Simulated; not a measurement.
One start relaxed at several levels (unnamed code in def2-TZVP with def2 ECPs; the program runs unrestricted): OsS, multiplicity 3.

```xyz
2

Os    -0.0131    -0.0213    -1.1531
S      0.0131     0.0213     1.1531
```
Charge 0, spin multiplicity 3.

Bonds are judged by distance (1.2 times the sum of covalent radii, 1.32 for bridging hydrogen, 1.5 where pieces are held stiffly; atoms across a flat four-ring of two O, N, S or halogen bridges, and doubly bridged s-block atoms, are not joined).

The multiplicity alone is fixed; the levels may sit in different spatial states.

| level | first stationary point | lowering from it (kcal/mol) | final structure | point group | Os–S bonds (Å) | lowest mode (cm⁻¹) | rough cost (core-s, shared machine) |
|---|---|---|---|---|---|---|---|
| PBE | minimum | 0.0 | same bonds | C∞v | 2.046 | 542 | 100 |
| r2SCAN | minimum | 0.0 | same bonds | C∞v | 2.042 | 550 | 400 |
| B3LYP (VWN5) | minimum | 0.0 | same bonds | C∞v | 2.048 | 538 | 200 |
| PBE0 | minimum | 0.0 | same bonds | C∞v | 2.032 | 552 | 100 |

Spin–orbit coupling is left out, which matters for heavy atoms.
PBE: At this level the state lies 5.69 kcal/mol above the end found at multiplicity 5.
PBE: <S²> is 2.41 against 2.00 for a pure state, so the energy is that of a mixture of spin states.
r2SCAN: At this level the state lies 9.64 kcal/mol above the end found at multiplicity 5.
r2SCAN: <S²> is 2.50 against 2.00 for a pure state, so the energy is that of a mixture of spin states.
B3LYP (VWN5): At this level the state lies 8.72 kcal/mol above the end found at multiplicity 5.
B3LYP (VWN5): <S²> is 2.40 against 2.00 for a pure state, so the energy is that of a mixture of spin states.
PBE0: At this level the state lies 10.3 kcal/mol above the end found at multiplicity 5.
PBE0: <S²> is 2.44 against 2.00 for a pure state, so the energy is that of a mixture of spin states.
